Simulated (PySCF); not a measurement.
**How the method moves the HOMO and LUMO of `C[SiH2]SC`**

Species: C₂H₈SSi.
Z-matrix (Å and degrees, PBE0-D3(BJ)/def2-SVP geometry), rows numbered from 1:
```
C 
Si  1  1.8715
S   2  2.1446  1  107.71
C   3  1.8215  2   99.56  1  -179.44
H   1  1.1009  2  110.26  3  -179.44
H   1  1.1003  2  110.75  3    60.66
H   1  1.1004  2  110.75  3   -59.58
H   2  1.4984  1  111.19  3  -120.41
H   2  1.4983  1  111.19  3   120.44
H   4  1.0995  3  111.42  2   -61.95
H   4  1.0982  3  106.89  2   179.46
H   4  1.0995  3  111.40  2    60.91
```

Basis pcSseg-2 throughout (PySCF), one geometry. The structure is a single PBE0-D3(BJ)/def2-SVP conformer in the gas phase; no vibrational or solvent corrections.

**Question.** How do the orbital energies, the gap and the dipole change with the method?

**Answer.** 
| method | kind | HOMO (eV) | LUMO (eV) | gap (eV) | μ (D) | SCF cycles |
| --- | --- | --- | --- | --- | --- | --- |
| BLYP | GGA | -5.46 | -0.78 | 4.69 | 0.85 | 14 |
| B97-D | GGA | -5.59 | -0.73 | 4.85 | 0.89 | 14 |
| PBE | GGA | -5.61 | -0.87 | 4.74 | 0.87 | 14 |
| OPBE | GGA | -5.62 | -0.72 | 4.89 | 0.89 | 14 |
| KT2 | GGA | -5.68 | -0.96 | 4.72 | 0.89 | 14 |
| LDA | LDA | -5.69 | -1.04 | 4.65 | 0.92 | 13 |
| BP86 | GGA | -5.70 | -0.86 | 4.84 | 0.88 | 14 |
| KT3 | GGA | -5.71 | -0.95 | 4.75 | 0.87 | 14 |
| B97-2 | global hybrid | -6.57 | -0.04 | 6.53 | 0.96 | 13 |
| B3LYP | global hybrid | -6.58 | -0.30 | 6.28 | 0.94 | 12 |
| PBE0 | global hybrid | -6.80 | -0.05 | 6.75 | 0.97 | 12 |
| mPW1PW91 | global hybrid | -6.83 | -0.06 | 6.77 | 0.97 | 12 |
| BHandHLYP | global hybrid | -7.88 | 0.67 | 8.54 | 1.04 | 12 |
| CAM-B3LYP | range-separated hybrid | -8.12 | 0.81 | 8.93 | 1.01 | 12 |
| wB97X-D | range-separated hybrid | -8.65 | 1.67 | 10.31 | 1.03 | 13 |
| LC-wPBE | range-separated hybrid | -9.50 | 1.96 | 11.46 | 1.07 | 12 |
| HF | Hartree–Fock | -9.58 | 2.49 | 12.07 | 1.16 | 10 |

The HOMO spans 4.11 eV, from BLYP down to HF, and the gap runs from 4.65 eV (LDA) to 12.07 eV (HF). Over the methods BLYP (0 %), B97-D (0 %), PBE (0 %), OPBE (0 %), KT2 (0 %), LDA (0 %), BP86 (0 %), KT3 (0 %), B97-2 (21 %), B3LYP (20 %), PBE0 (25 %), mPW1PW91 (25 %), BHandHLYP (50 %), HF (100 %), a straight line through the gap against the share of exact exchange rises by 0.74 eV for each 10 % (correlation coefficient 0.999). The dipole ranges from 0.85 D (BLYP) to 1.16 D (HF). This basis has no diffuse functions.

The vertical ΔSCF ionisation energy at wB97X-D/def2-SVPD is 8.98 eV; −ε(HOMO) comes closest to it with wB97X-D (8.65 eV).

Time and hardware: 18 timed runs behind this (inputs of 12 atoms) took 16 to 78 s of wall time each (median 37 s), on one thread of Arm Neoverse N1 or Arm Neoverse V2 (where recorded). For example: HF/pcSseg-2 NMR shielding, 16 s; BLYP/pcSseg-2 NMR shielding, 33 s; KT3/pcSseg-2 NMR shielding, 36 s; TDDFT wB97X-D/def2-SVPD, 40 s; mPW1PW91/pcSseg-2 NMR shielding, 55 s; LC-wPBE/pcSseg-2 NMR shielding, 78 s. Each time covers all that its run computed. Some hosts were shared with other jobs.
